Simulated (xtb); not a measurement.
The aim was a calculation of C$_{2}$H$_{7}$N$_{2}$, doublet, at a GFN2-xTB geometry, atoms displaced at random by about 0.06 Å a coordinate with GFN2-xTB in xtb.

Input for xtb:
```
$ xtb mol.xyz --gfn 2 --chrg 0 --uhf 1 --opt --cycles 2 --json

# file mol.xyz
11

N      1.60757005    -0.23204399     0.09323947
C      0.63516533     0.60936952    -0.31916665
C     -0.73000904     0.17940736    -0.60030674
N     -1.44762558    -0.49767701     0.63282049
H      1.39767172    -1.07796775     0.30450233
H      2.24697662     0.09418324     0.82696086
H      0.79382779     1.72345298    -0.08876466
H     -1.27971693     0.96246019    -1.06225146
H     -0.71846931    -0.62896844    -1.38215519
H     -1.51044185     0.23441430     1.34545314
H     -2.18447721    -0.77699905     0.33869975
```

It wrote (shortened):

```

 Mol. C6AA /au·bohr⁶  :        911.658405
 Mol. C8AA /au·bohr⁸  :      18677.625265
 Mol. α(0) /au        :         46.264013

Wiberg/Mayer (AO) data.
largest (>0.10) Wiberg bond orders for each atom

 ---------------------------------------------------------------------------
     #   Z sym  total        # sym  WBO       # sym  WBO       # sym  WBO
 ---------------------------------------------------------------------------
     1   7 N    3.273 --     2 C    1.325     6 H    0.955     5 H    0.952
     2   6 C    3.438 --     1 N    1.325     3 C    1.060     7 H    0.973
     3   6 C    3.986 --     2 C    1.060     8 H    0.973     4 N    0.969
                             9 H    0.963
     4   7 N    2.985 --    10 H    0.973    11 H    0.970     3 C    0.969
     5   1 H    0.972 --     1 N    0.952
     6   1 H    0.977 --     1 N    0.955
     7   1 H    1.000 --     2 C    0.973
     8   1 H    1.000 --     3 C    0.973
     9   1 H    0.999 --     3 C    0.963
    10   1 H    0.983 --     4 N    0.973
    11   1 H    0.982 --     4 N    0.970
 ---------------------------------------------------------------------------

Topologies differ in total number of bonds
Writing topology from bond orders to xtbtopo.mol

molecular dipole:
                 x           y           z       tot (Debye)
 q only:        0.187      -0.113       0.170
   full:       -0.185       0.090       0.382       1.102
molecular quadrupole (traceless):
                xx          xy          yy          xz          yz          zz
 q only:        1.665      -0.881      -0.855       1.707       0.535      -0.810
  q+dip:        2.518      -1.412      -0.573       3.670       1.930      -1.945
   full:        2.605      -1.247      -0.963       3.431       1.764      -1.642

optimized geometry written to: xtbopt.xyz

           -------------------------------------------------
          | TOTAL ENERGY              -13.592392920220 Eh   |
          | GRADIENT NORM               0.026440286869 Eh/α |
          | HOMO-LUMO GAP               8.059882227088 eV   |
           -------------------------------------------------
```

Why isn't this the intended calculation, and what should change?

--cycles 2 stops the optimiser early. The run doesn't converge: `*** FAILED TO CONVERGE GEOMETRY OPTIMIZATION IN 2 ITERATIONS ***`. Mend: leave the default.
```diff
-$ xtb mol.xyz --gfn 2 --chrg 0 --uhf 1 --opt --cycles 2 --json
+$ xtb mol.xyz --gfn 2 --chrg 0 --uhf 1 --opt --json
```
The mended run converges to -13.59378 Eh.
